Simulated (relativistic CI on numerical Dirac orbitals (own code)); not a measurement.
Energy levels of At¹⁹⁺

Calculated at this level of theory: Dirac-Coulomb-Breit CI, KLI orbitals optimised for each configuration, model QED (radiative potential, 1s self-energy scaled to tabulated hydrogen-like ionisation energies), unscaled Slater integrals (own radial code, finite nucleus).

Configuration list (outside the closed core [Kr] 4d10): 4f14 5s2 5p4, 4f14 5s 5p5, 4f14 5s2 5p3 5d, 4f14 5p6, 4f14 5s 5p4 5d, 4f13 5s2 5p5, 4f14 5s2 5p3 5f, 4f14 5s 5p4 5f, 4f14 5s2 5p3 5g, 4f14 5s2 5p3 6s, 4f14 5p5 5d. Double excitations out of closed p, d and f shells are left out; levels of such configurations are missing from the list, as are those of other unlisted configurations, and high levels can miss mixing partners.

The lowest level is 4f14 5s2 5p4 3P_2, with 70 % of that term; Hund's rules for 4f14 5s2 5p4 give 3P with J = 2, in agreement.

```tsv
No.	Configuration	Term	J	E (cm⁻¹)	%	Landé g	jj configuration (%)
1	4f14 5s2 5p4	3P	2	0	70	1.353	5p3/2^2 (99)
2	4f14 5s2 5p4	1S	0	42678	60		5p3/2^2 (99)
3	4f14 5s2 5p4	3P	1	290212	99	1.500	5p1/2 5p3/2^3 (99)
4	4f14 5s2 5p4	1D	2	310272	70	1.145	5p1/2 5p3/2^3 (99)
5	4f14 5s2 5p4	3P	0	618807	60		5p3/2^4 (98)
6	5p3(2D°) 5d	3F°	2	639652	28	1.094	5p3/2 5d3/2 (94)
7	5p3(4S°) 5d	5D°	1	647615	27	1.176	5p3/2 5d3/2 (89)
8	5p3(2P°) 5d	3P°	0	653738	55		5p3/2 5d3/2 (98)
9	5p3(2P°) 5d	3F°	3	654902	29	1.154	5p3/2 5d3/2 (90)
10	4f14 5s 5p5	3P°	2	677749	44	1.341	5p3/2 5d5/2 (52)
11	5p3(2P°) 5d	3F°	4	697576	46	1.279	5p3/2 5d5/2 (98)
12	5p3(2D°) 5d	3P°	1	757018	28	1.250	5p3/2 5d5/2 (53)
13	5p3(2P°) 5d	3D°	3	760226	30	1.154	5p3/2 5d5/2 (83)
14	4f14 5s 5p5	3P°	2	761854	43	1.374	5p3/2 5d5/2 (43)
15	5p3(2P°) 5d	3D°	1	801981	42	0.962	5p3/2 5d5/2 (40)
16	5p3(4S°) 5d	5D°	0	914502	43		5p1/2 5p3/2^2 5d3/2 (89)
17	5p3(2D°) 5d	3D°	1	916020	47	0.979	5p1/2 5p3/2^2 5d3/2 (93)
18	5p3(2D°) 5d	3F°	2	916755	45	1.034	5p1/2 5p3/2^2 5d3/2 (96)
19	5p3(2D°) 5d	3F°	3	931065	41	1.114	5p1/2 5p3/2^2 5d3/2 (91)
20	5p3(2D°) 5d	3G°	4	950937	57	1.077	5p1/2 5p3/2^2 5d3/2 (95)
21	5p3(2D°) 5d	3D°	3	967706	62	1.331	5p1/2 5p3/2^2 5d5/2 (96)
22	5p3(4S°) 5d	5D°	4	969387	48	1.286	5p1/2 5p3/2^2 5d5/2 (96)
23	4f14 5s 5p5	3P°	0	969988	39		5p1/2 5p3/2^2 5d5/2 (57)
24	5p3(2P°) 5d	3F°	2	971988	60	0.850	5p1/2 5p3/2^2 5d3/2 (92)
25	5p3(2D°) 5d	3D°	1	976193	33	0.991	5p1/2 5p3/2^2 5d5/2 (72)
26	5p3(2D°) 5d	3F°	4	995064	68	1.175	5p1/2 5p3/2^2 5d5/2 (97)
27	5p3(2D°) 5d	3G°	5	999930	100	1.199	5p1/2 5p3/2^2 5d5/2 (100)
28	5p3(2D°) 5d	3S°	1	1017515	48	1.570	5p1/2 5p3/2^2 5d3/2 (74)
29	5p3(4S°) 5d	3D°	3	1019603	56	1.186	5p1/2 5p3/2^2 5d3/2 (85)
30	5p3(2D°) 5d	3P°	2	1019698	42	1.281	5p1/2 5p3/2^2 5d3/2 (79)
31	5p3(2P°) 5d	3D°	2	1035730	48	1.266	5p1/2 5p3/2^2 5d5/2 (98)
32	4f13 5s2 5p5	3F	4	1045769	77	1.193	4f7/2^7 5p3/2^3 (99)
33	5p3(2P°) 5d	3F°	3	1048302	36	1.130	5p1/2 5p3/2^2 5d5/2 (99)
34	4f13 5s2 5p5	1F	3	1048321	50	1.118	4f7/2^7 5p3/2^3 (99)
35	5p3(2P°) 5d	1P°	1	1051019	34	1.031	5p1/2 5p3/2^2 5d3/2 (64)
36	4f13 5s2 5p5	3G	5	1055063	100	1.197	4f7/2^7 5p3/2^3 (100)
37	5p3(2D°) 5d	3D°	2	1070367	44	1.074	5p1/2 5p3/2^2 5d5/2 (83)
38	4f13 5s2 5p5	1D	2	1071254	57	1.029	4f7/2^7 5p3/2^3 (100)
39	4f14 5s 5p5	3P°	0	1075322	41		5s 5p1/2 5p3/2^4 (41)
40	5p3(4S°) 5d	3D°	1	1083250	35	1.028	5p1/2 5p3/2^2 5d5/2 (46)
41	5p3(2D°) 5d	1F°	3	1090706	48	1.054	5p1/2 5p3/2^2 5d5/2 (78)
42	4f13 5s2 5p5	3F	3	1094872	55	1.007	4f5/2^5 4f7/2^8 5p3/2^3 (99)
43	4f13 5s2 5p5	3F	2	1104577	53	0.887	4f5/2^5 4f7/2^8 5p3/2^3 (99)
44	5p3(2D°) 5d	1D°	2	1112538	39	1.219	5p1/2 5p3/2^2 5d5/2 (88)
45	4f13 5s2 5p5	3G	4	1113659	52	1.025	4f5/2^5 4f7/2^8 5p3/2^3 (99)
```

Energies count from the lowest computed level; ° marks odd parity. Percentages are summed over parent terms; the parents shown are those of the largest component, closed shells are left out there. Filled j subshells are mostly left out of the jj labels.

The mean weight of the leading LS term, summed over parents, in these 45 levels is 51 %, and that of the leading jj configuration (from the same eigenvectors) 85 %, so jj coupling describes them better and the LS labels are nominal.

At this charge energies of transitions that change n are usually good to better than 1 %, and those within a shell (Δn = 0) to a few per cent.

LS names give the leading component of a level, which can be under half, so a name can repeat, a term be missing and a line seem to break the LS rules.

Run time: the calculation behind this took 1.1 s on one thread of Arm Neoverse V1. The host was shared with other jobs, which can slow a run.
